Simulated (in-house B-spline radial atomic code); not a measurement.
A calculation on Ra3+ (an excited or competing configuration): its settings, and results tabulated from the run. Level of theory: Dirac-Hartree-Fock, average of the jj configuration, Fermi nucleus of rms radius 5.7211 fm; calculated with a B-spline radial code for spherical atoms.

In the input, a minus or plus after the letter marks the j = l - 1/2 or j = l + 1/2 subshell.

Command:
```bash
python run_scf.py task.json out
```
Settings (nuclear radius in fm, mass in u):
```
Z                88
configuration    1s2 2s2 2p6 3s2 3p6 3d10 4s2 4p6 4d10 4f14 5s2 5p6 5d10 6s1 6p-1 6p+4 6f+1
hamiltonian      dirac
method           hf
spin_polarised   False
nucleus          fermi
rms_radius       5.7211
atomic_mass      226.02541
speed_of_light   137.035999084
```

Output (hartree, bohr):
```
 radial grid: 77 intervals, B-splines of order 8, outer radius 51.8919 bohr

 iter        energy (Eh)    residual
    1      -25021.019527    1.38e+00
    2      -25023.914073    7.90e-02
    3      -25024.018880    3.24e-02
    4      -25024.033433    1.45e-02
    5      -25024.036018    2.94e-03
    6      -25024.036131    2.22e-04
    7      -25024.036133    4.56e-05
    8      -25024.036133    1.48e-05
    9      -25024.036133    6.94e-07

 total energy                    -25024.03613
 kinetic                           29927.1801
 electron-nucleus                 -63863.0542
 electron-electron                  8911.8379

 first-order corrections (not in the total)
   Gaunt                            35.7316
   retardation                      -3.7802
   frequency dependence             -0.8050
   self-energy                      28.0293
   Uehling                          -6.5421
   Wichmann-Kroll                    0.3303
   recoil                            0.0353

 orbital      occ     eigenvalue          <r>       <r^2>       <1/r>       r_max    small
 1s1/2      2.000     -3847.0042    0.0145652 0.000296346     113.392    0.008786  1.15e-01
 2s1/2      2.000      -713.8946    0.0604342  0.00439545     28.4174     0.05187  2.69e-02
 2p1/2      2.000      -686.3447    0.0492794  0.00306421     28.3276     0.03749  2.69e-02
 2p3/2      4.000      -573.1848    0.0589273  0.00423188      21.636     0.04588  2.32e-02
 3s1/2      2.000      -180.9234     0.157013   0.0283694     10.3941       0.146  9.17e-03
 3p1/2      2.000      -168.4747     0.148045   0.0256625       10.29      0.1357  9.11e-03
 3p3/2      4.000      -142.4293      0.16541   0.0318182     8.53564      0.1524  8.02e-03
 3d3/2      4.000      -122.5591     0.143274    0.024099     8.41779      0.1178  7.88e-03
 3d5/2      6.000      -117.2033     0.148472   0.0257521      8.0473      0.1223  7.59e-03
 4s1/2      2.000       -46.9165     0.343475    0.133227     4.42732      0.3264  3.24e-03
 4p1/2      2.000       -41.3509     0.343053    0.133958     4.31619      0.3232  3.14e-03
 4p3/2      4.000       -34.6375     0.377046    0.161522     3.73496      0.3553  2.75e-03
 4d3/2      4.000       -25.6567     0.376684    0.163594     3.54297      0.3447  2.54e-03
 4d5/2      6.000       -24.3997     0.387394     0.17279     3.41395      0.3544  2.43e-03
 4f5/2      6.000       -12.5935     0.384062     0.17364     3.11325      0.3067  2.07e-03
 4f7/2      8.000       -12.2854     0.389542    0.178485     3.06476      0.3111  2.03e-03
 5s1/2      2.000       -11.2165      0.73792    0.608188     1.89395      0.6928  9.41e-04
 5p1/2      2.000        -9.0579     0.773425    0.671252     1.78473      0.7173  8.58e-04
 5p3/2      4.000        -7.5946     0.847143    0.804521     1.58295      0.7852  7.40e-04
 5d3/2      4.000        -4.3202     0.969236     1.06644     1.35655      0.8641  5.66e-04
 5d5/2      6.000        -4.1118       1.0008     1.13728     1.30651      0.8897  5.33e-04
 6s1/2      1.000        -2.7278      1.64446     3.01053    0.798131       1.516  2.24e-04
 6p1/2      1.000        -2.0340      1.81537     3.67677    0.716099       1.656  1.85e-04
 6p3/2      4.000        -1.7429      2.00623      4.4814    0.634514       1.827  1.49e-04
 6f7/2      1.000        -0.4360      5.41322     33.1164    0.250073       5.168  3.31e-05
```

Run time, properties included: 1.4 s on 1 thread of Arm Neoverse V2, on a shared host.

For the Dirac Hamiltonian the kinetic term is c α·p + (β - 1)c².
